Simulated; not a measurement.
`[AlH2][S][AlH][SiH3]` + H₂Se → `[SiH3][SeH]` + `[AlH2][S][AlH2]` at 600 K and 1 bar (cleavage of the Si–Al bond).

Isolated molecules relaxed with PBE0-D4/def2-TZVP; ΔE leaves out vibrations. CBS: MP2 limit from def2 TZ/QZ plus the TZ coupled-cluster correction, frozen cores. For Se outer-core shells are correlated without core-valence functions, which leaves a few kJ/mol of doubt a bond. Scalar relativity is left out up to krypton. Each species was taken in one conformer, which may not be the lowest. Close contacts that the SMILES don't draw, and that count in the energies: H···Al 2.01 Å in `[AlH2][S][AlH][SiH3]`.

| species | CCSD(T)/CBS energy (Eh) | H − E (kJ/mol) | S (J/(mol·K)) |
| --- | --- | --- | --- |
| `[AlH2][S][AlH][SiH3]` | -1174.55075 | 197.1 | 474.3 |
| H₂Se | -2401.89790 | 57.0 | 244.8 |
| `[SiH3][SeH]` | -2692.20088 | 124.0 | 341.5 |
| `[AlH2][S][AlH2]` | -884.26538 | 129.0 | 398.7 |

H − E and S are ideal-gas, rigid-rotor, harmonic terms from PBE0-D4/def2-TZVP, for one conformer and one mirror image of each species. 1 Eh = 2625.50 kJ/mol, R = 8.31446 J/(mol·K).

**Question.** By hand: ΔE, ΔH, ΔS and ΔG.

**Answer.** ΔE = (-2692.20088) + (-884.26538) − (-1174.55075) − (-2401.89790) = -0.01761 Eh = -46.2 kJ/mol. Δ(H − E) = 124.0 + 129.0 − 197.1 − 57.0 = -1.1, so ΔH = -47.3 kJ/mol. ΔS = 341.5 + 398.7 − 474.3 − 244.8 = 21.1 J/(mol·K). ΔG = -47.3 − 600 × (21.1)/1000 = -60.0 kJ/mol.

**Question.** By hand: the equilibrium constant, and the temperature at which ΔG would vanish if ΔH and ΔS stayed fixed.

**Answer.** log₁₀ K = −ΔG/(RT ln 10) = 5.2. ΔH and −TΔS have one sign here, so there is no such temperature.

ΔH outweighs TΔS. A doubt of 5 kJ/mol in ΔE shifts log₁₀ K by 0.4 here. Other conformers and mirror images would add mixing entropy, several J/(mol·K) or more a flexible species. Modes under 60 cm⁻¹, often nearly free rotors, make the harmonic entropy too high. These are equilibria of isolated gas molecules and say nothing of rates. Largest T1 diagnostic: 0.013 (customary marks: 0.02 for closed shells, 0.045 for open ones).

Wall times of runs on species here (3 to 10 atoms): PBE0-D4/def2-TZVP relaxation (4 runs), 3.7 s to 2.3 min each; PBE0-D4/def2-TZVP vibrational analysis (4 runs), 4.5 s to 4.4 min each. They ran on 2 threads of various AMD EPYC and Arm Neoverse processors (where recorded). Some hosts were shared, and the program was a development build.
